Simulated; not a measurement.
The numbers below are computed, except where a source is named.
Tl+, configuration [Hg]. Level of theory: non-relativistic Kohn-Sham, AM05, spin-unpolarised, spherical densities, point nucleus; relativity is left out, which matters for an element this heavy (a radial shooting solver on a logarithmic mesh with Libxc functionals).

Unscreened Slater integrals over Kohn-Sham orbitals (eV).

F0(6s,6s): 9.1670
F0(6s,5d): 11.136
G2(6s,5d): 1.7101
F0(6s,5p): 11.480
G1(6s,5p): 0.67630
F0(6s,5s): 11.560
G0(6s,5s): 0.44178
F0(5d,5d): 18.201
F2(5d,5d): 9.4420
F4(5d,5d): 6.2731
F0(5d,5p): 20.272
F2(5d,5p): 10.314
G1(5d,5p): 12.807
G3(5d,5p): 7.9449
F0(5d,5s): 20.802
G2(5d,5s): 9.4300
F0(5p,5p): 23.295
F2(5p,5p): 12.563
F0(5p,5s): 24.138
G1(5p,5s): 16.707
F0(5s,5s): 25.097

The calculation behind this needed 0.22 s of wall time on one thread (processor not recorded).
